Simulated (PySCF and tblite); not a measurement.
Results of a calculation; reference values are marked as such.
Rotation: stationary points, barriers and rates

System: C₂H₄F₂Se₂, numbered as in [CH3:1][Se:2][Se:3][CH:4]([F:5])[F:6].

Motion: rotation about the Se2–Se3 bond (torsion C1–Se2–Se3–C4 from 86° to 274°, rising). Level: PBE0/pcSseg-1 + D3(BJ) on GFN2-xTB stationary points, with GFN2-xTB thermal terms. Rates follow Eyring's equation with the number of equivalent paths and no tunnelling. Run with tblite and PySCF.

| point | symmetry | E(GFN2) kcal/mol | E(DFT) kcal/mol | ZPE change kcal/mol | lowest mode cm⁻¹ | dipole D |
| --- | --- | --- | --- | --- | --- | --- |
| start | C1 | 0.0 | 0.0 | 0.00 | 33 | 1.50 |
| saddle | Cs | 4.2 | 7.6 | -0.06 | 35i | 1.90 |
| end | C1 | 0.0 | 0.0 | 0.00 | 32 | 1.50 |

```
Electronic barrier                                      : 7.6 kcal/mol
Barrier with zero-point energy                          : 7.5 kcal/mol
ΔH‡ (298 K)                                             : 7.0 kcal/mol
ΔS‡ (298 K, symmetry apart)                             : -3.4 cal/(mol K)
Paths                                                   : 1 equivalent path
End point                                               : the same structure with atoms interchanged, or its mirror image
Mean lifetime of the start against this motion at 298 K : 130 ns
Cost                                                    : 77 s on 1 thread of Arm Neoverse N1, shared host (rough), peak memory 0.85 GiB, launched as `OMP_NUM_THREADS=1 python ens_run.py task.json out`
```

```json
{"T/K": "150", "ΔG‡ kcal/mol": "7.7", "k s⁻¹": "18"}
{"T/K": "200", "ΔG‡ kcal/mol": "7.8", "k s⁻¹": "1.2×10⁴"}
{"T/K": "250", "ΔG‡ kcal/mol": "7.9", "k s⁻¹": "6.1×10⁵"}
{"T/K": "298", "ΔG‡ kcal/mol": "8.1", "k s⁻¹": "7.7×10⁶"}
{"T/K": "350", "ΔG‡ kcal/mol": "8.2", "k s⁻¹": "5.5×10⁷"}
{"T/K": "400", "ΔG‡ kcal/mol": "8.4", "k s⁻¹": "2.2×10⁸"}
{"T/K": "500", "ΔG‡ kcal/mol": "8.7", "k s⁻¹": "1.6×10⁹"}
```

ΔG and ΔG‡ leave out symmetry numbers and mirror images; rates count paths: 1 out.

Spin–orbit effects of heavy atoms on shieldings are missing.
